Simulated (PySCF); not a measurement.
Levels of Ac⁷⁸⁺ from EOM-EA-GCCSD

Reference: closed-shell Ac⁷⁹⁺, [Ne]; one electron is added. Calculated with PySCF 2.14, two-component X2C-1e with screened spin-orbit coupling, an even-tempered Gaussian basis (16 s from 18 bohr⁻², ratio 2.6; 14 p from 23 bohr⁻², ratio 2.6; 6 d from 24 bohr⁻², ratio 2.8; 3 f from 490 bohr⁻², ratio 2.8); frozen 1s2; the 50 highest virtual spinors dropped; of the others 52 kept and the rest restored at second order. No Breit or QED terms. Binding energies in eV.

```
level  Koopmans
3s1/2   11210.5
3p1/2   10993.6
3p3/2   10075.1
3d3/2    9834.9
3d5/2    9636.4
```

(1) How does correlation move these levels?

For comparison, the ionisation energy of Ac⁷⁸⁺ is 11200 ± 120 eV (theoretical estimate listed by NIST; NIST Atomic Spectra Database, ionization energies).

Only part of the computed levels is shown.

Answers

(1) 3s1/2: second order 11211.5, EOM-CCSD 11211.5; 3p1/2: second order 10994.8, EOM-CCSD 10994.8; 3p3/2: second order 10076.1, EOM-CCSD 10076.1; 3d3/2: second order 9835.7, EOM-CCSD 9835.7; 3d5/2: second order 9637.1, EOM-CCSD 9637.1.
